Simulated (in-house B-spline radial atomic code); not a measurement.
LDA VWN5 excitations of the bohrium ion Bh⁷⁺

Method: LDA VWN5. Computed with an all-electron radial atomic-structure program (B-spline basis): linear response of the closed shell [Rn] 5f14 with the functional's adiabatic kernel; scalar-relativistic (spin-free one-electron X2C), finite nucleus, no spin-orbit coupling, no double excitations, S, P, D and F terms only; shells from n = 4 respond. Only terms of natural parity with L up to 3 were computed.

Spin-orbit coupling is strong here, so these LS terms don't match observed levels.

Command:
```bash
python run_td.py task.json out
```
Settings (radii: box in bohr, nucleus in fm):
```
Z                        107
electrons                100
configuration            [Rn] 5f14
hamiltonian              x2c
method                   lda,vwn
box_radius               12.81
rms_radius               5.97332
intervals                68
```

Time taken, with all properties: 2.9 s on 1 thread of Intel(R) Xeon(R) 6975P-C (Granite Rapids), with other jobs on the host.

The lowest states, in the order of their Tamm-Dancoff energies; the method's threshold (minus the highest occupied level) is 122.49 eV. Labels give the largest channel, * marks a mixed state, and oscillator strengths are full-response dipole values. Semilocal kernels can invert the small singlet-triplet splittings of Rydberg terms. Energies in eV:

| state | full response | Tamm-Dancoff | oscillator strength |
| --- | --- | --- | --- |
| 5f → 6d 3P | ? | ? | - |
| 5f → 6d 3F | ? | ? | - |
| 5f → 6d 1F | 42.26 | 42.27 | - |
| 5f → 6d 1P | 43.56 | 43.72 | 0.116 |
| 6p → 6d 3P | 46.63 | 46.66 | - |
| 6p → 6d 3F | 47.05 | 47.07 | - |
| 5f → 7s 3F | 48.69 | 48.69 | - |

(1) Where does 5f → 6d 3P lie?

(2) Where does 5f → 6d 3F lie?

(3) How large is the singlet-triplet splitting of 5f → 6d (F terms) in Tamm-Dancoff?

(4) What polarisabilities and dispersion coefficient does the method give?

Results:

(1) At 41.09 eV in full response, 41.12 eV in Tamm-Dancoff.

(2) At 41.55 eV in full response, 41.56 eV in Tamm-Dancoff.

(3) 0.711 eV, from the unrounded values.

(4) Dipole 2.461 bohr³, quadrupole 2.885 bohr⁵, C6 12.73 hartree·bohr⁶ for two such species.
